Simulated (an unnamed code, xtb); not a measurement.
Breaking the B1–H2 bond in CH6BN (SMILES BNC) (multiplicity 1 held, fragments rigid). Energies count from the point at 1.193 Å.
Geometry at that point (charge 0, multiplicity 1):
```xyz
9

B     -0.174     0.169     1.360
H     -1.047     0.516     2.096
H      0.905    -0.150     1.760
N     -0.421     0.138    -0.002
C      0.505    -0.252    -1.053
H     -1.332     0.407    -0.344
H      0.678     0.567    -1.756
H      0.130    -1.110    -1.617
H      1.457    -0.526    -0.602
```

```
level                                  energy at R = 3.818 Å (eV)  cost
-------------------------------------  --------------------------  ----
GFN2-xTB                                                    5.226     -
R-HF/cc-pVDZ                                                7.341     -
U-HF/cc-pVDZ                                                3.823     -
R-MP2/cc-pVDZ                                               6.188     -
U-MP2/cc-pVDZ                                               4.533     -
R-SCS-MP2/cc-pVDZ                                           5.981     -
U-SCS-MP2/cc-pVDZ                                           4.638     -
R-CCSD/cc-pVDZ                                              5.006     -
U-CCSD/cc-pVDZ                                              4.641     -
R-CCSD(T)/cc-pVDZ                                           4.145     -
U-CCSD(T)/cc-pVDZ                                           4.649     -
CASSCF(2,2)/cc-pVDZ                                         4.187     -
SC-NEVPT2 on CASSCF(2,2)/cc-pVDZ                            4.482    ×1
FIC-NEVPT4(SD) on CASSCF(2,2)/cc-pVDZ                       4.604    ×1
FIC-MRCISD on CASSCF(2,2)/cc-pVDZ                           4.548     -
FIC-MRCISD+Q on CASSCF(2,2)/cc-pVDZ                         4.617    ×1
```

The rows run from 3.823 (U-HF/cc-pVDZ) to 7.341 eV (R-HF/cc-pVDZ). In cc-pVDZ the value moves R-HF 7.341, R-MP2 6.188, R-CCSD 5.006, R-CCSD(T) 4.145, a shift of -3.195 from R-HF to R-CCSD(T). At this bond length restricted coupled cluster breaks down: R-CCSD ends too high and R-CCSD(T) falls too low (FIC-MRCISD+Q gives 4.617 eV, U-CCSD(T) 4.649 eV), which is a failure of the method on a closed-shell reference and not the bond's true energy.

Restricted levels (R-, RO-) in cc, def2 and unpolarised 6-31G sets keep to the state of the molecule at rest. U- levels take the lowest unrestricted solution at each point, which mixes spins at long bonds. Active spaces are followed from a long bond inwards. Levels need not reach the same state.

Correlated levels freeze the cores.

Doubts at one or more of the structures used: a restricted determinant that unrestricted orbitals would lower (R-HF/cc-pVDZ, R-MP2/cc-pVDZ, R-SCS-MP2/cc-pVDZ, R-CCSD/cc-pVDZ, R-CCSD(T)/cc-pVDZ); a spin-contaminated determinant (U-HF/cc-pVDZ, U-MP2/cc-pVDZ, U-SCS-MP2/cc-pVDZ, U-CCSD/cc-pVDZ, U-CCSD(T)/cc-pVDZ); other coupled-cluster roots lie near (R-CCSD/cc-pVDZ, R-CCSD(T)/cc-pVDZ); T1 above 0.05 (R-CCSD/cc-pVDZ, R-CCSD(T)/cc-pVDZ).

Run with the unnamed code (Gaussian orbitals); xtb for the GFN methods. Values without a source in brackets are computed. The GFN methods have no spin term and hold the electronic entropy of 300 K.

Costs are rough ratios of core time to SC-NEVPT2 on CASSCF(2,2)/cc-pVDZ (about 1.7 s over the structures, on one shared machine); a dash marks a level with no comparable run of its own.

The unnamed code is a first-principles code.
